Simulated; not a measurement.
Cost and result for the atomization energy of C₂H₉BGe, SMILES `CC[BH][GeH3]` (13 atoms, 12 bonds).

Cartesian coordinates in Å:
```
C 0.2985 -1.1519 -1.1442
C 1.2085 -0.2129 -0.3659
B 0.6106 0.6949 0.7403
Ge -1.4247 0.9127 1.0492
H -0.5273 -0.6085 -1.6105
H 0.8354 -1.6786 -1.9366
H -0.1415 -1.9067 -0.4878
H 1.6772 0.5227 -1.0472
H 2.0803 -0.7442 0.0408
H 1.3715 1.3250 1.4205
H -2.0602 -0.4389 1.4397
H -2.1366 1.3598 -0.2456
H -1.7918 1.9265 2.1474
```

Total charge 0; spin multiplicity 1. Correlated methods include outer-core shells of Ge, which these sets cover unevenly. Scalar relativity is left out up to krypton. All single points use the PBE0-D4/def2-TZVP geometry. It is one conformer, not always the lowest. Program: an electronic-structure code. All runs use 4 threads of an Arm Neoverse V1 on a shared host. Times are those of one run each, without the atoms' runs, and a repeat can differ threefold. Electronic energies, without spin–orbit coupling; frozen cores. CCSD(T)/CBS adds CCSD(T) − MP2 in def2-TZVPP to the MP2 limit, and its time is that of the two runs behind it. T1 = 0.011. With those shells the extrapolation isn't a true limit. B3LYP takes the VWN-RPA correlation (the form of Gaussian; ORCA's B3LYP/G).

CCSD(T)/CBS is a level of theory with its own doubt, some kJ/mol a heavy atom from the limit and from the frozen cores, so smaller differences don't rank the functionals.

```json
{"level": "PBE-D4/def2-TZVPP (with forces)", "functions": "267", "wall time": "3.4 s"}
{"level": "PBE0-D4/def2-TZVPP", "functions": "267", "wall time": "3.5 s"}
{"level": "r2SCAN-D4/def2-TZVPP (with forces)", "functions": "267", "wall time": "6 s"}
{"level": "B3LYP-D4/def2-TZVPP (with forces)", "functions": "267", "wall time": "6 s"}
{"level": "B2PLYP/def2-TZVPP", "functions": "267", "wall time": "7 s"}
{"level": "ωB97X-V/def2-TZVPP", "functions": "267", "wall time": "9.5 s"}
{"level": "ωB97M-V/def2-TZVPP (with forces)", "functions": "267", "wall time": "14 s"}
{"level": "MP2/def2-QZVPP", "functions": "530", "wall time": "33 s"}
{"level": "CCSD(T)/def2-TZVPP", "functions": "267", "wall time": "4.3 min"}
{"level": "CCSD(T)/CBS(def2)", "functions": "–", "wall time": "4.8 min"}
```

(1) What atomization energy does each give, and how far from CCSD(T)/CBS? (Estimate.)

Answers

(1) Computed: 
```tsv
level	atomization (kcal/mol)	difference from CCSD(T)/CBS	per bond
PBE-D4/def2-TZVPP (with forces)	1071.5	8.0	0.7
PBE0-D4/def2-TZVPP	1065.4	1.9	0.2
r2SCAN-D4/def2-TZVPP (with forces)	1068.3	4.8	0.4
B3LYP-D4/def2-TZVPP (with forces)	1064.9	1.4	0.1
B2PLYP/def2-TZVPP	1053.2	-10.3	-0.9
ωB97X-V/def2-TZVPP	1067.7	4.2	0.3
ωB97M-V/def2-TZVPP (with forces)	1064.1	0.6	0.0
MP2/def2-QZVPP	1055.4	-8.1	-0.7
CCSD(T)/def2-TZVPP	1044.4	-19.1	-1.6
CCSD(T)/CBS(def2)	1063.5	0.0	0.0
```

From PBE to PBE0 (25 % exact exchange), in def2-TZVPP and without D4, the atomization energy moves by −5.3 kcal/mol: exact exchange takes away binding that semilocal exchange gives to molecules. In def2-TZVPP, CCSD(T) changes the Hartree–Fock value by +228.4 kcal/mol (the triples alone add +10.2 kcal/mol) and MP2 changes it by +228.4 kcal/mol; breaking electron pairs costs correlation energy, which Hartree–Fock lacks. The D4 term adds +8.8 kcal/mol with B3LYP and +4.7 kcal/mol with PBE0; it sums over pairs of atoms, weighted by their polarisabilities, and B3LYP, whose exchange is more repulsive, gets the larger term.

For some Ge, Se and Sn compounds the MP2-based and the directly extrapolated limit differ by 10 to 25 kJ/mol.
